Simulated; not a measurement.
Ring closure by c–h transfer

Start structure (C2H8BNS, singlet), relaxed at PBE0-D4/def2-TZVP:

```
13
angstrom
B 0.7539 0.2874 0.9826
S 0.5067 -0.6734 2.5099
N -0.0188 0.0522 -0.1505
C -1.0621 -0.9401 -0.2413
C 0.1632 0.8036 -1.3699
H 0.9599 1.5344 -1.2409
H 1.5951 1.1345 0.9553
H 1.4644 -0.0532 3.2118
H -1.1657 -1.4811 0.6987
H -0.8413 -1.6662 -1.0323
H -2.0252 -0.4722 -0.4756
H 0.4269 0.1410 -2.2029
H -0.7569 1.3331 -1.6448
```

The step: C₂H₈BNS ([CH3][N]([CH3])[BH][SH]) → C₂H₆BN ([CH3][N]1[BH][CH2]1) + H₂S; bonds formed: B1–C5, S2–H6; bonds broken: B1–S2, C5–H6. Basis: def2-TZVPP and def2-QZVPP; cores frozen in the correlated methods. Extrapolation: Hartree–Fock as exp(−7.88 √X), correlation as X^−2.97. Energies below are by CCSD(T) at an estimated basis limit (MP2 extrapolated from triple and quadruple zeta, plus CCSD(T) − MP2 in triple zeta).

(1) What are the electronic barrier and the energy of the step, from the start structure to the end structure? (To be estimated.)

T1 diagnostic: at most 0.013.

## Answers

(1) The calculation gives: Barrier 3.608 eV; step energy 2.735 eV (uphill); reverse barrier, their difference, 0.873 eV. Barrier and step energy count from the start structure, the reverse barrier from the end structure.

The saddle point: One imaginary mode of 761i cm⁻¹.
```
 pair  start (Å)  saddle (Å)  end (Å)
B1–C5       2.48        1.63     1.57
S2–H6       4.38        1.51     1.35
B1–S2       1.82        2.13     3.99
C5–H6       1.09        1.76     2.53
```

Zero-point energy (harmonic, PBE0-D4): ZPE is 2.891 eV at the start and 2.692 eV at the saddle, so the barrier goes from 3.608 to 3.408 eV.

First-order rate constant out of the start structure at 298 K by transition-state theory, with harmonic vibrational free energies alone and no tunnelling: ΔA‡ = 3.420 eV, so k = (kB T/h) exp(−ΔA‡/kB T) ≈ 10^-45 s⁻¹ (an order of magnitude at best: rotation, the number of equivalent paths and anharmonicity are left out).

Labels in which every atom is bracketed show which atoms are joined, not bond orders.

For scale, one of the runs: CCSD(T)/def2-TZVPP, 278 basis functions, launched by `dft run in.yaml --threads 8 --pin off --events-out ev --progress --plain --max-ram 19148MiB`. Time: 94 s of wall clock on 8 CPU threads of a Oxide Virtual Turin-like; the host was shared. Peak host memory: 7.9 GiB.
